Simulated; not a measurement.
A set of 12 reactions (ligand exchange), with CCSD(T)/CBS values in kJ/mol:

| reaction | ΔE |
| --- | --- |
| `B[SiH](F)F` + `O[SiH3]` → `F[SiH](F)O[SiH3]` + BH₃ | -170.6 |
| `[Cl][SnH2][SeH]` + `O[SiH3]` → `[SiH3][O][SnH2][Cl]` + H₂Se | 38.8 |
| `C=[C]([AlH2])[GeH3]` + CH₃OH → `C[O][AlH2]` + `C=[CH][GeH3]` | -123.8 |
| `NBCCN` + NH₃ → `NBN` + `CCN` | -90.2 |
| `CC[N]([GeH3])[SiH2]Cl` + `CC(N)=O` → `CC(=O)N[SiH2]Cl` + `CC[NH][GeH3]` | 14.0 |
| `N[SiH2]B(O)Cl` + `N[SiH](O)F` → `N[SiH2]O[SiH](N)F` + `OBCl` | -154.3 |
| `[NH2][GeH2][CH]=O` + `[NH2][GeH2][NH2]` → `[NH2][GeH2][NH][GeH2][NH2]` + `C=O` | -51.8 |
| `COBBr` + NH₃ → `NBBr` + CH₃OH | 9.0 |
| `FC1=C([SiH3])N1` + `BS` → `BS[SiH3]` + `FC1=CN1` | -6.3 |
| `BCC1CO1` + `N[SiH2]F` → `BN[SiH2]F` + `CC1CO1` | -132.4 |
| `O[SiH](O)S[SiH](O)O` + `CN[SiH3]` → `CN([SiH3])[SiH](O)O` + `O[SiH](O)S` | 5.2 |
| `FB[SiH2]S` + `O[SiH2][SiH3]` → `[SiH3][SiH2]O[SiH2]S` + `BF` | -148.9 |

Gas-phase electronic energies from the program, PBE0-D4/def2-TZVP geometries. CCSD(T)/CBS adds triple-zeta CCSD(T) − MP2 to the extrapolated MP2 energy (def2 sets, frozen cores). This one scheme is used for every species. Functionals use def2-TZVPP. B3LYP here is the variant with VWN-RPA as its local correlation; programs differ in this. def2 core potentials past Kr. For Br, Ge, Se, Sn outer-core shells are correlated without core-valence functions, which leaves a few kJ/mol of doubt a bond. Scalar relativity is left out up to krypton. One conformer a species, not always the lowest.

Problem. Give the mean, mean absolute and largest difference (level minus CCSD(T)/CBS, kJ/mol) for: PBE0-D4, ωB97X-V, ωB97M-V, r2SCAN, B3LYP, HF/def2-TZVPP, MP2/def2-TZVPP, SCS-MP2/def2-TZVPP, CCSD/def2-TZVPP, CCSD(T)/def2-TZVPP, SCS-MP2/def2-QZVPP, HF/CBS(def2), MP2/CBS(def2), CCSD/CBS(def2). (Estimate.)

Solution. The calculation gave: 
| level | mean | mean absolute | largest |
| --- | --- | --- | --- |
| PBE0-D4 | 5.8 | 7.1 | 15.2 |
| ωB97X-V | 0.6 | 2.7 | 5.5 |
| ωB97M-V | -0.3 | 1.4 | 4.4 |
| r2SCAN | 2.7 | 5.3 | 11.6 |
| B3LYP | 1.4 | 6.8 | 16.2 |
| HF/def2-TZVPP | -8.7 | 9.1 | -20.4 |
| MP2/def2-TZVPP | -2.4 | 3.3 | -8.8 |
| SCS-MP2/def2-TZVPP | -3.8 | 4.6 | -9.3 |
| CCSD/def2-TZVPP | -2.1 | 2.5 | -6.0 |
| CCSD(T)/def2-TZVPP | -0.8 | 1.8 | -5.3 |
| SCS-MP2/def2-QZVPP | -3.6 | 4.0 | -10.1 |
| HF/CBS(def2) | -9.8 | 10.2 | -23.5 |
| MP2/CBS(def2) | -1.5 | 3.6 | -9.2 |
| CCSD/CBS(def2) | -1.3 | 1.6 | -2.8 |

The largest T1 diagnostic in the set is 0.015, for `C=O` (customary mark 0.02).

CCSD(T)/CBS is a level of theory with its own doubt, and the functionals carry their triple-zeta basis error, so these figures describe this set and don't rank the functionals.

Wall-clock times of runs on species here (3 to 16 atoms): PBE0-D4/def2-TZVPP single point (45 runs), 0.3 to 6 s each on 2 to 4 threads, plus one NVIDIA H100 GPU for 6 of the runs; wB97M-V/def2-TZVPP single point (45 runs), 1.1 to 21 s each on 2 to 4 threads, plus one NVIDIA H100 GPU for 6 of the runs; MP2/def2-QZVPP single point (36 runs), 3.7 to 39 s each on 2 to 4 threads, plus one NVIDIA H100 GPU for 7 of the runs; PBE0-D4/def2-TZVP vibrational analysis (34 runs), 2.1 s to 3.2 min each on 2 to 4 threads, plus one NVIDIA H100 GPU for 2 of the runs. They ran on various AMD EPYC, Arm Neoverse and Intel Xeon processors (where recorded). Some hosts and some GPUs were shared with other jobs. The program was a development build.
